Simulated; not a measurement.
Family: metal-centred boron wheels and drums. All species are isolated molecules in the gas phase. Each species was relaxed from one start; no search for lower structures was made at this level. Multiplicities of some members were assumed. In the def2 sets, heavy atoms carry core potentials.

The LUMO from two functionals at the same geometries (PBE-D3(BJ)/def2-SVP), both: PBE-D3(BJ)/def2-SVPD and B3LYP-D3(BJ)/def2-SVPD. B3LYP has the VWN-RPA correlation part, as in Gaussian.

```
species       PBE-D3(BJ)/def2-SVPD (eV)  B3LYP-D3(BJ)/def2-SVPD (eV)
------------  -------------------------  ---------------------------
IrB9 wheel                        -4.78                        -3.99
TaB10- wheel                      -1.30                        -0.54
NbB10- wheel                      -1.07                        -0.30
```

Over these rows, drawn at random from the members with no instability flagged (it was tested for open shells, ions and some series alone), PBE minus B3LYP-D3(BJ): mean -0.77 eV, from -0.78 eV to -0.77 eV.
